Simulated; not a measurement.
Reactions of C2H8N2Si, SMILES `NC(N)=C[SiH3]`.

Computed with an electronic-structure code on PBE0-D4/def2-TZVP structures; ΔE is electronic, products minus reactants. CCSD(T)/CBS adds triple-zeta CCSD(T) − MP2 to the extrapolated MP2 energy (def2 sets, frozen cores). This one scheme is used for every species. Functionals use def2-TZVPP. B3LYP here is the variant with VWN-RPA as its local correlation; programs differ in this. def2 core potentials past Kr. For Cd outer-core shells are correlated without core-valence functions, which leaves a few kJ/mol of doubt a bond. Each species was taken in one conformer, which may not be the lowest. Close contacts that the SMILES don't draw, and that count in the energies: S···Al 2.54 Å in `[AlH2][O]CS`; S···Al 2.50 Å in `[AlH2][O]CS[SiH3]`.

| reaction | CCSD(T)/CBS(def2) (eV) |
| --- | --- |
| `NC(N)=C[SiH3]` + `NBO` → `OBN[SiH3]` + `C=C(N)N` | -0.33 |
| `NC(N)=C[SiH3]` + `[AlH2][O]CS` → `[AlH2][O]CS[SiH3]` + `C=C(N)N` | -0.44 |
| `NC(N)=C[SiH3]` + `[SiH3]C1=CN1` → `[SiH3]C1=CN1[SiH3]` + `C=C(N)N` | ? |
| `NC(N)=C[SiH3]` + `CBN` → `CBN[SiH3]` + `C=C(N)N` | ? |
| `NC(N)=C[SiH3]` + `[OH][Cd][O][SiH3]` → `[SiH3][O][Cd][O][SiH3]` + `C=C(N)N` | -0.93 |
| `NC(N)=C[SiH3]` + `OCO` → `OCO[SiH3]` + `C=C(N)N` | -0.62 |

Q: Fill in the missing values. (An estimate is asked.)

A: The calculation gave: `NC(N)=C[SiH3]` + `[SiH3]C1=CN1` → `[SiH3]C1=CN1[SiH3]` + `C=C(N)N`: -0.11 eV; `NC(N)=C[SiH3]` + `CBN` → `CBN[SiH3]` + `C=C(N)N`: -0.24 eV.

Largest T1 diagnostic: 0.016, for `[OH][Cd][O][SiH3]`.

Wall-clock times of runs on species here (7 to 13 atoms): PBE0-D4/def2-TZVPP single point (14 runs), 1 to 4.9 s each on 2 to 4 threads, plus one NVIDIA H100 GPU for one of the runs; PBE0-D4/def2-TZVP vibrational analysis (10 runs), 62 s to 3.9 min each on 2 to 4 threads, plus one NVIDIA H100 GPU for one of the runs. They ran on various AMD EPYC, Arm Neoverse and Intel Xeon processors (where recorded). Some hosts and some GPUs were shared, so the times are rough. The program was a development build.
